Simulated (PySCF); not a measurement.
Two species compared at the same levels of theory.

First species: C5H10OSi.
InChI=1S/C5H10OSi/c1-5-3-4-7(5,2)6/h3,6H,4H2,1-2H3/t7-/m0/s1

Second species: C5H8SSi.
SMILES: `CC(=S)C#CC[SiH3]`

Levels: PBE0/def2-SVPD for dipole moment, HOMO energy, LUMO energy, HOMO–LUMO gap, static isotropic polarisability and electronic spatial extent ⟨r²⟩ about the centre of nuclear charge; TDDFT PBE0/def2-SVPD for lowest singlet excitation; TDA PBE0/def2-SVPD for lowest triplet excitation (Tamm–Dancoff); GFN2-xTB for rotational constant A and rotational constant C. Geometries: GFN2-xTB. Each structure is a single optimised conformer of the isolated species, non-relativistic unless stated. Electronic properties by PySCF.

Dipoles, sizes and rotational constants follow the conformer. The torsions of the flexible species, by atom-mapped SMILES:
- `[CH3:1][C:2]1=[CH:3][CH2:4][Si@:5]1([CH3:6])[OH:7]`: H–O7–Si5–C4 -43°

Values for the first species:

- Dipole moment: 0.74 D
- HOMO energy: -7.07 eV
- LUMO energy: 0.04 eV
- HOMO–LUMO gap: 7.11 eV
- Lowest singlet excitation: 6.01 eV
- Lowest triplet excitation (Tamm–Dancoff): 4.23 eV
- Static isotropic polarisability: 86.1 au
- Electronic spatial extent ⟨r²⟩ about the centre of nuclear charge: 979 bohr²
- Rotational constant A: 2.837 GHz
- Rotational constant C: 1.515 GHz

Estimate the same properties for the second species, and the change in each.

```csv
property,first,second,second less first
dipole moment,0.74 D,3.94 D,+3.20 D
HOMO energy,-7.07 eV,-6.26 eV,+0.81 eV
LUMO energy,0.04 eV,-2.48 eV,-2.52 eV
HOMO–LUMO gap,7.11 eV,3.78 eV,-3.33 eV
lowest singlet excitation,6.01 eV,2.16 eV,-3.85 eV
lowest triplet excitation (Tamm–Dancoff),4.23 eV,1.71 eV,-2.52 eV
static isotropic polarisability,86.1 au,120.6 au,+34.5 au
electronic spatial extent ⟨r²⟩ about the centre of nuclear charge,979 bohr²,1858 bohr²,+879 bohr²
rotational constant A,2.837 GHz,3.887 GHz,+1.050 GHz
rotational constant C,1.515 GHz,0.608 GHz,-0.907 GHz
```

On the first: The polarisability is 12.76 Å³ as a volume (1 au = 0.148185 Å³), or 1.39 au for each of the 62 electrons. The 8 singlets span 6.01 to 7.24 eV, and their oscillator strengths add up to 0.17.

On the second: A dipole of 3.94 D is allowed in C1, and pure rotational transitions are dipole-allowed. The principal polarisabilities are 83.0, 100.8 and 177.9 au; their mean is the isotropic value.

Of two timed runs behind this (TDDFT PBE0/def2-SVPD; inputs of 15 to 17 atoms), the shorter took 76 s of wall time and the longer 99 s, on one thread of Intel Xeon at 2.5 GHz (where recorded). Some hosts were shared, so the times are rough.
